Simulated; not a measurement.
`C=C[SiH](Cl)Cl` + CH₃OH → `CO[SiH](Cl)Cl` + `C=C`  (ligand exchange at the Si–C bond)

Gas-phase electronic energies from the program, PBE0-D4/def2-TZVP geometries. CCSD(T)/CBS adds triple-zeta CCSD(T) − MP2 to the extrapolated MP2 energy (def2 sets, frozen cores). This one scheme is used for every species. DFT in def2-TZVPP. B3LYP here is the variant with VWN-RPA as its local correlation; programs differ in this. Each species was taken in one conformer, which may not be the lowest.

| level | ΔE (kcal/mol) | difference from CCSD(T)/CBS |
| --- | --- | --- |
| LDA (SPW92) | -23.9 | 1.3 |
| PBE-D4 | -22.7 | 2.5 |
| BLYP-D4 | -25.2 | 0.0 |
| r2SCAN-D4 | -25.4 | -0.2 |
| B3LYP-D4 | -25.7 | -0.5 |
| ωB97X-V | -25.4 | -0.2 |
| revPBE | -22.0 | 3.2 |
| r2SCANh | -25.4 | -0.2 |
| LC-ωPBE | -24.5 | 0.7 |
| CCSD(T)/def2-SVP | -24.7 | 0.5 |
| CCSD(T)/CBS | -25.2 | 0 |

Largest T1 diagnostic among the species: 0.011.

From BLYP to BHLYP (50 % exact exchange), in def2-TZVPP and without D4, ΔE moves by −1.9 kcal/mol. Leaving LDA and LC-ωPBE aside and taking each functional with its dispersion term where it has one, the values, not all of them listed here, spread over 4.3 kcal/mol, from BHLYP-D4 to revPBE-D4. LDA lies −1.3 kcal/mol from PBE without D4.

CCSD(T)/CBS has its own doubt, a few kJ/mol and more with outer-core shells, so smaller differences from it don't rank the levels.

Wall times of runs on species here (6 to 9 atoms): LC-wPBE/def2-TZVPP single point (2 runs), 0.65 to 0.95 s each; PBE0-D4/def2-TZVP vibrational analysis (4 runs), 12 s to 2.3 min each. They ran on 2 to 4 threads of various AMD EPYC and Arm Neoverse processors (where recorded). Some hosts were shared, so the times are rough. The program was a development build.
